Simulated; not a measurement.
Results of a calculation; reference values are marked as such.
Species: Cm V. Configuration: [Rn] 5f6 (the NIST ground configuration).

Level of theory: Dirac Kohn-Sham, exchange-only LDA, spin-unpolarised, spherical densities, finite nucleus; open shells are shared between the two j in proportion to 2j + 1; Fermi nuclear charge, rms radius 5.8153 fm (a radial shooting solver on a logarithmic mesh with Libxc functionals).

Energy parts (eV):
total: -852016.41
kinetic: 1067258.85
electron-nucleus: -2217825.89
Hartree: 311913.28
exchange: -13362.65

Orbitals (lengths in bohr, moments of r in powers of bohr):
orbital     occ.  eigenvalue (eV)      <r>   <1/r>      <r^2>       <r^4>  small-component weight
1s1/2          2        -128306.7  0.01282   132.3  0.0002322   1.564e-07                1.40e-01
2s1/2          2        -24395.26  0.05293   33.78   0.003394  0.00002073                3.34e-02
2p1/2          2        -23597.02  0.04256   33.81   0.002311  0.00001165                3.37e-02
2p3/2          4        -18863.09  0.05334   23.94   0.003470  0.00002370                2.79e-02
3s1/2          2        -6273.874   0.1381   12.23    0.02199   0.0007361                1.15e-02
3p1/2          2        -5901.902   0.1293   12.16    0.01963   0.0006172                1.15e-02
3p3/2          4        -4799.175   0.1486   9.542    0.02570    0.001034                9.84e-03
3d3/2          4        -4204.692   0.1278   9.449    0.01917   0.0006465                9.74e-03
3d5/2          6        -3986.305   0.1334   8.945    0.02077   0.0007473                9.33e-03
4s1/2          2        -1668.571   0.2989   5.254     0.1010     0.01463                4.26e-03
4p1/2          2        -1497.324   0.2963   5.151     0.1001     0.01468                4.17e-03
4p3/2          4        -1203.389   0.3340   4.248     0.1267     0.02335                3.51e-03
4d3/2          4        -929.6086   0.3288   4.074     0.1246     0.02385                3.30e-03
4d5/2          6        -876.3292   0.3399   3.896     0.1329     0.02703                3.15e-03
4f5/2          6        -515.4976   0.3251   3.647     0.1233     0.02670                2.81e-03
4f7/2          8        -501.1077   0.3304   3.580     0.1272     0.02834                2.75e-03
5s1/2          2        -410.8174   0.6136   2.369     0.4211      0.2480                1.44e-03
5p1/2          2        -341.6807   0.6343   2.260     0.4520      0.2906                1.34e-03
5p3/2          4        -267.8611   0.7140   1.919     0.5723      0.4665                1.10e-03
5d3/2          4        -165.8968   0.7874   1.702     0.7038      0.7422                9.01e-04
5d5/2          6        -154.8281   0.8147   1.633     0.7535      0.8522                8.49e-04
5f5/2    2.57143         -45.1658    1.141   1.153      1.550       4.509                4.53e-04
5f7/2    3.42857         -43.6377    1.167   1.125      1.625       4.968                4.35e-04
6s1/2          2         -92.8933    1.326   1.014      1.960       5.442                3.67e-04
6p1/2          2         -71.7308    1.457  0.9115      2.377       8.171                3.03e-04
6p3/2          4         -58.6436    1.669  0.7749      3.112       13.97                2.32e-04
6d3/2          0         -33.8325    2.177  0.5816      5.336       42.68                1.33e-04
6d5/2          0         -32.5872    2.253  0.5600      5.707       48.64                1.25e-04
6f5/2          0         -15.0435    3.995  0.3153      17.97       481.5                4.66e-05
6f7/2          0         -14.9271    4.038  0.3129      18.36       501.2                4.65e-05
7s1/2          0         -31.4204    2.875  0.4477      9.151       115.3                8.93e-05
7p1/2          0         -25.6044    3.240  0.3971      11.65       188.2                7.31e-05
7p3/2          0         -22.7790    3.598  0.3559      14.37       284.9                6.22e-05

The highest occupied level is 5f7/2 at -43.638 eV. The electron density at the nucleus is 8.632e+06 e/bohr^3. Summed over all electrons, <r^2> = 46.43 bohr^2, which gives a Langevin (diamagnetic) susceptibility term of -36.8 x 10^-6 cm^3/mol. The density falls to 0.001 e/bohr^3 at r = 3.31 bohr. For comparison, the ionisation energy in NIST's Atomic Spectra Database is 51 eV (theoretical). In exact Kohn-Sham theory the highest level is minus the ionisation energy, but local and semilocal functionals leave it too shallow, through self-interaction and a potential that decays too fast; potentials with the right tail come closer.

Beside tabulated values, note that spin-unpolarised runs miss the spin-polarisation part of the exchange energy of open shells.

Run time: the calculation behind this needed 0.16 s on one thread (processor not recorded).
